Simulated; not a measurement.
Ionisation ladder of ytterbium, from Yb to Yb10+. Each ion is in the ground configuration listed by NIST, and IE = E(next ion) - E(this ion). Method: Dirac Kohn-Sham, LDA (Slater exchange, Perdew-Wang correlation), spin-unpolarised, spherical densities, finite nucleus; open shells fill j = l - 1/2 first; Fermi nuclear charge, rms radius 5.3108 fm; computed with a radial shooting solver on a logarithmic mesh with Libxc functionals.

Yb: configuration [Xe] 4f14 6s2; E (hartree) -14065.6349; IE, Delta-SCF (eV) 6.758; IE, NIST (eV) 6.254; kind exp.; error (eV) +0.504
Yb+: configuration [Xe] 4f14 6s1; E (hartree) -14065.3866; IE, Delta-SCF (eV) 12.458; IE, NIST (eV) 12.179; kind exp.; error (eV) +0.279
Yb2+: configuration [Xe] 4f14; E (hartree) -14064.9287; IE, Delta-SCF (eV) 26.237; IE, NIST (eV) 25.05; kind semi-emp.; error (eV) +1.184
Yb3+: configuration [Xe] 4f13; E (hartree) -14063.9645; IE, Delta-SCF (eV) 45.980; IE, NIST (eV) 43.61; kind semi-emp.; error (eV) +2.370
Yb4+: configuration [Xe] 4f12; E (hartree) -14062.2748; IE, Delta-SCF (eV) 79.545
Yb5+: configuration [Kr] 4d10 4f12 5s2 5p5; E (hartree) -14059.3516; IE, Delta-SCF (eV) 95.530; IE, NIST (eV) 99; kind theory; error (eV) -3.470
Yb6+: configuration [Kr] 4d10 4f12 5s2 5p4; E (hartree) -14055.8409; IE, Delta-SCF (eV) 112.04; IE, NIST (eV) 117; kind theory; error (eV) -5.0
Yb7+: configuration [Kr] 4d10 4f12 5s2 5p3; E (hartree) -14051.7234; IE, Delta-SCF (eV) 129.03; IE, NIST (eV) 135; kind theory; error (eV) -6.0
Yb8+: configuration [Kr] 4d10 4f12 5s2 5p2; E (hartree) -14046.9817; IE, Delta-SCF (eV) 155.85; IE, NIST (eV) 163; kind theory; error (eV) -7.2
Yb9+: configuration [Kr] 4d10 4f12 5s2 5p1; E (hartree) -14041.2545; IE, Delta-SCF (eV) 174.56; IE, NIST (eV) 182; kind theory; error (eV) -7.4
Yb10+: configuration [Kr] 4d10 4f12 5s2; E (hartree) -14034.8395; IE, Delta-SCF (eV) 187.44; IE, NIST (eV) 209; kind theory; error (eV) -21.6

Reference values: NIST Atomic Spectra Database (exp. = measured, semi-emp. = semi-empirical, theory = theoretical value adopted there). Errors are taken from the NIST values before rounding. The ionisation energy per charge of the ion left behind rises most, in proportion, at Yb2+ ([Xe] 4f14), from 6.229 to 8.746 eV. Against the entries that are not theoretical the mean signed error is +5.1 % and the largest +8.1 %. Spin polarisation and multiplet splitting are left out, so open shells lie too high by an amount that depends on their filling.

Beside tabulated values, note that spin-unpolarised runs miss the spin-polarisation part of the exchange energy of open shells. No tabulated value is given for the 4+ ions of Nd, Pm and Eu to Yb, where it belongs to another shell than the one emptied here.

Cost: 12 timed runs behind this took 0.12 to 2.9 s of wall time each (median 0.14 s), on one thread (processor not recorded).
